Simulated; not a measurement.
Values are calculated unless marked as measured or tabulated.
Polarisability of neutral radium, [Rn] 7s2, at imaginary frequency. Code: a radial shooting solver on a logarithmic mesh with Libxc functionals. Model: scalar-relativistic Kohn-Sham, PBE, spin-polarised, spherical densities, finite nucleus; Fermi nuclear charge, rms radius 5.7211 fm. Response by self-consistent Sternheimer equations with the Hartree and adiabatic LDA kernel, the relativistic mass of each level held fixed and spin-orbit coupling left out.

| w (hartree) | alpha1(iw) (bohr^3) | alpha2(iw) (bohr^5) |
|---|---|---|
| 0.00266 | 231.5 | 7607 |
| 0.0143 | 227.2 | 7428 |
| 0.0360 | 206.3 | 6587 |
| 0.0697 | 160.1 | 4917 |
| 0.118 | 104.8 | 3141 |
| 0.186 | 62.69 | 1837 |
| 0.280 | 37.45 | 1030 |
| 0.413 | 23.21 | 565.5 |
| 0.605 | 14.71 | 305.3 |
| 0.892 | 9.125 | 160.2 |
| 1.35 | 5.327 | 79.42 |
| 2.12 | 2.858 | 35.64 |
| 3.59 | 1.351 | 13.62 |
| 6.94 | 0.4936 | 3.966 |
| 17.5 | 0.1118 | 0.6674 |

Static values: alpha1 = 231.7 bohr^3 (34.33 angstrom^3; uncoupled 402.5), alpha2 = 7614 bohr^5, alpha3 = 216000 bohr^7. C6 = 4497, C8 = 693100, triple-dipole C9 = 743600 atomic units. One-pole (London) frequency 4 C6 / (3 alpha1^2) = 0.112 hartree, against 0.121 for minus the highest occupied eigenvalue. Recommended static value: 246 bohr^3 (Schwerdtfeger and Nagle, 2023 table).

The calculation behind this needed 2.1 s of wall time on one thread (processor not recorded).
